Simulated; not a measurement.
Steps of a relaxation of C₂H₆FGeN (`C=C[NH][GeH2][F]`) with RKS PBE0-D4/def2-TZVP.

```sh
$ dft run in.yaml --threads 4 --pin off --events-out ev --progress --plain --max-ram 10444MiB
```

```yaml
crystal:
  periodic: [false, false, false]
  atoms:
    - {symbol: C, position_ang: [-0.406987, 1.987569, 0.893438]}
    - {symbol: C, position_ang: [-0.514589, 0.799020, 0.259907]}
    - {symbol: N, position_ang: [0.406910, -0.244325, 0.287795]}
    - {symbol: Ge, position_ang: [0.334879, -1.750081, -0.755777]}
    - {symbol: F, position_ang: [1.103660, -1.455625, -2.319738]}
    - {symbol: H, position_ang: [-1.213970, 2.727695, 0.814546]}
    - {symbol: H, position_ang: [0.475975, 2.248268, 1.499045]}
    - {symbol: H, position_ang: [-1.415604, 0.578092, -0.340817]}
    - {symbol: H, position_ang: [1.266686, -0.054380, 0.811411]}
    - {symbol: H, position_ang: [-1.149892, -2.044882, -1.054580]}
    - {symbol: H, position_ang: [1.178332, -2.848251, -0.074630]}
basis:
  gaussian: {orbitals: def2-TZVP}
hamiltonian: {xc: pbe0, dispersion: d4}
relax: {f_tol: 0.005, max_steps: 150}
```

Positions (Å) and forces (eV/Å) along the path, 7 of 7 steps:

```xyz
11
step=1 energy=-62886.2189 eV
C    -0.407    1.988    0.893   -0.027   -0.488   -0.252
C    -0.515    0.799    0.260   -0.084    0.495    0.176
N     0.407   -0.244    0.288    0.258    0.086    0.092
Ge    0.335   -1.750   -0.756    0.134    0.327   -0.107
F     1.104   -1.456   -2.320   -0.277   -0.108    0.556
H    -1.214    2.728    0.815    0.439   -0.417    0.037
H     0.476    2.248    1.499   -0.473   -0.147   -0.332
H    -1.416    0.578   -0.341    0.481    0.141    0.332
H     1.267   -0.054    0.811   -0.579   -0.086   -0.348
H    -1.150   -2.045   -1.055    0.260    0.025    0.005
H     1.178   -2.848   -0.075   -0.132    0.172   -0.160
11
step=2 energy=-62886.2686 eV
C    -0.402    1.973    0.882   -0.007   -0.085   -0.040
C    -0.512    0.797    0.259   -0.058    0.079    0.036
N     0.402   -0.242    0.296    0.084   -0.051   -0.032
Ge    0.329   -1.737   -0.741    0.115    0.184   -0.118
F     1.091   -1.439   -2.293   -0.113   -0.032    0.230
H    -1.199    2.704    0.805    0.125   -0.095    0.006
H     0.471    2.229    1.481   -0.126   -0.028   -0.087
H    -1.404    0.579   -0.332    0.132    0.039    0.087
H     1.255   -0.047    0.806   -0.158   -0.022   -0.082
H    -1.137   -2.041   -1.057    0.021    0.001    0.011
H     1.171   -2.833   -0.087   -0.015    0.010   -0.010
11
step=3 energy=-62886.2727 eV
C    -0.401    1.965    0.880    0.008    0.016   -0.023
C    -0.516    0.789    0.266    0.025    0.012   -0.043
N     0.398   -0.247    0.301   -0.005   -0.028    0.011
Ge    0.331   -1.730   -0.739    0.008    0.022   -0.034
F     1.084   -1.415   -2.283   -0.014   -0.008    0.037
H    -1.185    2.702    0.787   -0.013    0.001    0.020
H     0.471    2.223    1.469    0.005    0.003    0.016
H    -1.402    0.576   -0.327   -0.018   -0.009    0.007
H     1.246   -0.052    0.811    0.006    0.011    0.017
H    -1.133   -2.038   -1.052   -0.008   -0.011   -0.003
H     1.174   -2.829   -0.093    0.007   -0.008   -0.006
11
step=4 energy=-62886.2729 eV
C    -0.397    1.968    0.872   -0.012    0.002    0.015
C    -0.512    0.793    0.258   -0.015   -0.020    0.032
N     0.397   -0.247    0.301    0.001   -0.003   -0.008
Ge    0.330   -1.730   -0.739   -0.002   -0.012   -0.005
F     1.084   -1.415   -2.280    0.004    0.003   -0.017
H    -1.189    2.700    0.795    0.000    0.015   -0.012
H     0.471    2.223    1.469    0.019    0.010   -0.001
H    -1.403    0.576   -0.326   -0.007    0.002   -0.022
H     1.243   -0.053    0.815    0.014    0.008    0.015
H    -1.134   -2.042   -1.052   -0.004   -0.003   -0.001
H     1.174   -2.830   -0.095    0.002   -0.002    0.003
11
step=5 energy=-62886.2731 eV
C    -0.398    1.968    0.874    0.002   -0.004    0.004
C    -0.513    0.791    0.261    0.000    0.004   -0.010
N     0.396   -0.250    0.305   -0.012    0.001    0.005
Ge    0.330   -1.730   -0.740    0.008   -0.004    0.011
F     1.077   -1.410   -2.284   -0.002    0.005   -0.002
H    -1.184    2.704    0.788   -0.001   -0.002   -0.002
H     0.472    2.224    1.469    0.001    0.001   -0.001
H    -1.400    0.577   -0.330   -0.005    0.003    0.000
H     1.238   -0.057    0.825    0.009   -0.004   -0.001
H    -1.133   -2.048   -1.048    0.000    0.001   -0.003
H     1.181   -2.827   -0.099    0.000   -0.002   -0.002
11
step=6 energy=-62886.2732 eV
C    -0.396    1.968    0.872   -0.004    0.003   -0.002
C    -0.514    0.791    0.261    0.002    0.010    0.003
N     0.393   -0.252    0.310   -0.004   -0.012   -0.002
Ge    0.330   -1.731   -0.738    0.003    0.004    0.002
F     1.072   -1.401   -2.283    0.000   -0.001   -0.003
H    -1.181    2.705    0.783    0.002    0.001   -0.002
H     0.473    2.222    1.469   -0.001   -0.001    0.001
H    -1.399    0.579   -0.334    0.002   -0.004    0.005
H     1.235   -0.059    0.829    0.001    0.001    0.001
H    -1.133   -2.052   -1.045   -0.001   -0.002   -0.003
H     1.186   -2.827   -0.103    0.000    0.001    0.000
11
step=7 energy=-62886.2732 eV
C    -0.396    1.968    0.871    0.001    0.000    0.002
C    -0.514    0.791    0.262   -0.003   -0.001   -0.003
N     0.391   -0.254    0.313    0.002   -0.002    0.004
Ge    0.330   -1.731   -0.738    0.000    0.001    0.000
F     1.070   -1.397   -2.283    0.000    0.000   -0.001
H    -1.179    2.707    0.779    0.000    0.000    0.000
H     0.473    2.222    1.469    0.001    0.001   -0.002
H    -1.400    0.578   -0.332    0.000    0.002    0.001
H     1.234   -0.061    0.831   -0.001   -0.002   -0.001
H    -1.132   -2.054   -1.045    0.000    0.000   -0.001
H     1.188   -2.826   -0.105    0.000    0.001    0.000
```

Hardware: 4 threads of an Arm Neoverse V1 on a shared host. Wall time 32 s, peak host memory 0.58 GiB.
